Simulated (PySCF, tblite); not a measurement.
Isomers of C6H14SSi, one GFN2-xTB conformer each. Single-point energies are computed at PBE0/pcSseg-1 (PySCF, gas phase, no added dispersion term), electronic only.

**Question.** Rank them by PBE0/pcSseg-1 energy, lowest first (kJ/mol).
A. `[CH3:1][SiH:2]([CH3:3])[S:4][C:5]1([CH3:6])[CH2:7][CH2:8]1` with C1–Si2–S4–C5 -46°, Si2–S4–C5–C6 -66°
B. `[CH3:1]/[CH:2]=[CH:3]/[CH2:4][SiH2:5][S:6][CH2:7][CH3:8]` with C2–C3–C4–Si5 -108°, C3–C4–Si5–S6 173°, C4–Si5–S6–C7 -169°, Si5–S6–C7–C8 -76°
C. `[CH3:1][C@:2]1([SiH3:3])[CH2:4][CH2:5][CH2:6][S:7][CH2:8]1` with C1–C2–C4–C5 -64°, C2–C4–C5–C6 -60°, C4–C5–C6–S7 63°, C5–C6–S7–C8 -58°
D. `[CH3:1][CH2:2]/[CH:3]=[CH:4]\[SiH2:5][CH2:6][S:7][CH3:8]` with C1–C2–C3–C4 -124°, C3–C4–Si5–C6 -176°, C4–Si5–C6–S7 180°, Si5–C6–S7–C8 -179°
E. `[CH3:1][CH:2]([CH3:3])[S:4][C@@H:5]1[CH2:6][Si@H:7]1[CH3:8]` with C1–C2–S4–C5 155°, C2–S4–C5–C6 -71°
F. `[CH2:1]=[CH:2][SiH2:3][C@H:4]([CH3:5])[S:6][CH2:7][CH3:8]` with C1–C2–Si3–C4 136°, C2–Si3–C4–C5 -175°, Si3–C4–S6–C7 -147°, C4–S6–C7–C8 80°
G. `[CH3:1][CH2:2][CH2:3][S:4][SiH:5]1[CH2:6][CH2:7][CH2:8]1` with C1–C2–C3–S4 61°, C2–C3–S4–Si5 66°, C3–S4–Si5–C6 52°, S4–Si5–C6–C7 126°, Si5–C6–C7–C8 -15°, C6–C7–C8–Si5 15°, S4–Si5–C8–C7 -127°
H. `[CH2:1]=[C:2]([S:3][CH3:4])[Si:5]([CH3:6])([CH3:7])[CH3:8]` with C1–C2–S3–C4 2°

**Answer.** A (0.0), H (18.3), G (22.4), B (37.4), C (59.0), D (121.6), E (124.9), F (130.9).

As drawn, the lowest has a three-membered ring, which the highest lacks; the highest has a C=C bond outside aromatic rings, which the lowest lacks. Neighbours about 10 kJ/mol apart or less (C=C(SC)[Si](C)(C)C and CCCS[SiH]1CCC1; CC/C=C\[SiH2]CSC and CC(C)S[C@@H]1C[Si@H]1C; CC(C)S[C@@H]1C[Si@H]1C and C=C[SiH2][C@H](C)SCC) can change places with a better method, another conformer or zero-point energy. GFN2-xTB itself gives, in the same order: 46.4, 189.1, 38.3, 38.2, 0.0, 156.6, 197.4, 171.7. GFN2-xTB puts C[C@]1([SiH3])CCCSC1 lowest instead; measured from each level's own lowest isomer, the values differ by up to 170.8 kJ/mol (C=C(SC)[Si](C)(C)C: 189.1 against 18.3).

**Question.** Which frontier levels, dipoles and rotational constants go with these structures?

**Answer.** 
```json
{"SMILES": "C[SiH](C)SC1(C)CC1", "HOMO (eV, PBE0/pcSseg-1)": "-6.57", "LUMO (eV)": "0.64", "dipole (D)": "1.75", "A, B, C (MHz)": "2410, 888.3, 817.6"}
{"SMILES": "C=C(SC)[Si](C)(C)C", "HOMO (eV, PBE0/pcSseg-1)": "-6.14", "LUMO (eV)": "0.09", "dipole (D)": "0.92", "A, B, C (MHz)": "2127, 871.6, 779.8"}
{"SMILES": "CCCS[SiH]1CCC1", "HOMO (eV, PBE0/pcSseg-1)": "-6.68", "LUMO (eV)": "-0.02", "dipole (D)": "1.68", "A, B, C (MHz)": "2961, 740.4, 693.4"}
{"SMILES": "C/C=C/C[SiH2]SCC", "HOMO (eV, PBE0/pcSseg-1)": "-6.65", "LUMO (eV)": "0.20", "dipole (D)": "1.45", "A, B, C (MHz)": "4262, 455.7, 437.1"}
{"SMILES": "C[C@]1([SiH3])CCCSC1", "HOMO (eV, PBE0/pcSseg-1)": "-6.28", "LUMO (eV)": "0.62", "dipole (D)": "1.56", "A, B, C (MHz)": "2389, 1001, 886.8"}
{"SMILES": "CC/C=C\\[SiH2]CSC", "HOMO (eV, PBE0/pcSseg-1)": "-6.21", "LUMO (eV)": "-0.28", "dipole (D)": "2.02", "A, B, C (MHz)": "5423, 418.1, 400.2"}
{"SMILES": "CC(C)S[C@@H]1C[Si@H]1C", "HOMO (eV, PBE0/pcSseg-1)": "-6.06", "LUMO (eV)": "0.59", "dipole (D)": "1.99", "A, B, C (MHz)": "3599, 619.4, 601.3"}
{"SMILES": "C=C[SiH2][C@H](C)SCC", "HOMO (eV, PBE0/pcSseg-1)": "-6.29", "LUMO (eV)": "-0.29", "dipole (D)": "1.86", "A, B, C (MHz)": "1735, 888.2, 674.6"}
```

**Question.** What happens when harmonic zero-point energies from GFN2-xTB frequencies are added?

**Answer.** 
| SMILES | ZPE (kJ/mol) | electronic (kJ/mol) | with ZPE (kJ/mol) |
| --- | --- | --- | --- |
| C[SiH](C)SC1(C)CC1 | 477.9 | 0.0 | 0.0 |
| C=C(SC)[Si](C)(C)C | 474.0 | 18.3 | 14.4 |
| CCCS[SiH]1CCC1 | 487.4 | 22.4 | 31.8 |
| C/C=C/C[SiH2]SCC | 472.9 | 37.4 | 32.4 |
| C[C@]1([SiH3])CCCSC1 | 477.1 | 59.0 | 58.2 |
| CC/C=C\[SiH2]CSC | 468.7 | 121.6 | 112.3 |
| CC(C)S[C@@H]1C[Si@H]1C | 477.2 | 124.9 | 124.2 |
| C=C[SiH2][C@H](C)SCC | 468.5 | 130.9 | 121.5 |

The zero-point energies span 18.9 kJ/mol. The lowest isomer stays, but the order above it changes.

Wall-clock times with 22 atoms in the input: PBE0/pcSseg-1 NMR shielding in PySCF (8 runs), 45 s to 2.5 min each. They ran on one thread of various Arm Neoverse and Intel Xeon processors. Each time covers all that its run computed. The hosts were shared with other jobs.
